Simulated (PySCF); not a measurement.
**How the electrostatic solvation energy scales with the dielectric constant**

System: CH₃ClF₂SSi (SMILES CS[Si](F)(F)Cl), singlet, geometry from GFN2-xTB. Level: PBE0/6-31G (PySCF). Sums are taken with unrounded values, so a last digit can differ.

IEF-PCM at a fixed geometry gives E(solvent) - E(gas) = -5.90 kcal/mol in dimethylsulfoxide (ε = 46.826). Other solvents: toluene (ε = 2.3741), n-hexane (ε = 1.8819).

Task: Estimate the other solvents by scaling with f(ε) = (ε - 1)/(2ε + 1) (Onsager, for a dipole).

Result: f = 0.4842 for dimethylsulfoxide; each estimate is -5.90 × f(ε)/0.4842.
| solvent | f(ε) | estimate (kcal/mol) | IEF-PCM run (kcal/mol) |
|---|---|---|---|
| toluene | 0.2390 | -2.91 | -2.82 |
| n-hexane | 0.1851 | -2.26 | -2.17 |
The scaling leaves out higher multipoles, the cavity's shape and the solute's polarisation. Cavity and dispersion terms are in neither column.
